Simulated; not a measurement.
Computed with an electronic-structure code on PBE0-D4/def2-TZVP structures; ΔE is electronic, products minus reactants. CCSD(T)/CBS adds triple-zeta CCSD(T) − MP2 to the extrapolated MP2 energy (def2 sets, frozen cores). DFT in def2-TZVPP. One conformer a species, not always the lowest.

`OB[SiH](O)F` + `CS[SiH3]` → `OBCS[SiH3]` + `O[SiH2]F`  (formal exchange of groups at a B–Si bond)

```csv
level,ΔE (eV)
LDA (SPW92),-0.37
revPBE-D4,-0.29
```

Problem. What does CCSD(T)/CBS give? (An estimate is asked.)

Solution. The program gave: -0.40 eV. The listed levels differ from it by 0.03, 0.11 eV.

Largest T1 diagnostic among the species: 0.013.

From PBE to PBE0 (25 % exact exchange), in def2-TZVPP and without D4, ΔE moves by −0.04 eV. At CCSD(T), def2-SVP lies −0.04 eV from the extrapolated value and def2-TZVPP −0.01 eV.

CCSD(T)/CBS has its own doubt, a few kJ/mol and more with outer-core shells, so smaller differences from it don't rank the levels.

Wall times of runs on species here: PBE0-D4/def2-TZVP vibrational analysis (4 runs), 38 s to 5.4 min each. They ran on 2 to 4 threads of various Arm Neoverse and Intel Xeon processors (where recorded). Some shared hosts; development build.
